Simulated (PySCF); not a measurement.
A GIAO shielding run with PySCF (density fitting, non-relativistic, gas phase) on `CN1[SiH2]N[C@H]([SiH3])[SiH2]1`, C2H12N2Si3:

```
$ OMP_NUM_THREADS=1 python probes_run.py task.json out

{"job": {"kind": "nmr", "xc": "PBE0", "basis": "pcSseg-1"}, "charge": 0, "multiplicity": 1}
C     -2.609958     0.535274     0.624448
N     -1.319915     0.221439     0.070752
Si    -0.932189    -1.400143    -0.422069
N      0.610555    -1.066575    -1.069675
C      1.287561     0.181010    -0.727618
Si     2.694165    -0.122797     0.518128
Si    -0.063833     1.379433    -0.114213
H     -2.716321     1.611564     0.746064
H     -2.744073     0.062851     1.602109
H     -3.408126     0.179273    -0.030957
H     -0.988797    -2.292431     0.749333
H     -1.839016    -1.866961    -1.475992
H      1.228925    -1.805882    -1.360256
H      1.728799     0.588467    -1.646825
H      3.670369    -1.042186    -0.084581
H      3.355830     1.147451     0.820698
H      2.168764    -0.739373     1.736386
H      0.279364     2.026429     1.160608
H     -0.411909     2.412408    -1.103801
```

Hardware: 1 thread of an Intel Xeon, shared host. The job also computes population analyses, field gradients, ring-centre shieldings.

Q: How large is the calculation?

A: 80 electrons, 200 basis functions and 1101 auxiliary functions.

Q: How long does it take, and how much memory does it need?

A: 93 s of wall time, with 13 SCF cycles and 4 response iterations; peak memory 0.91 GiB. Times on a shared host scatter by some tens of per cent.
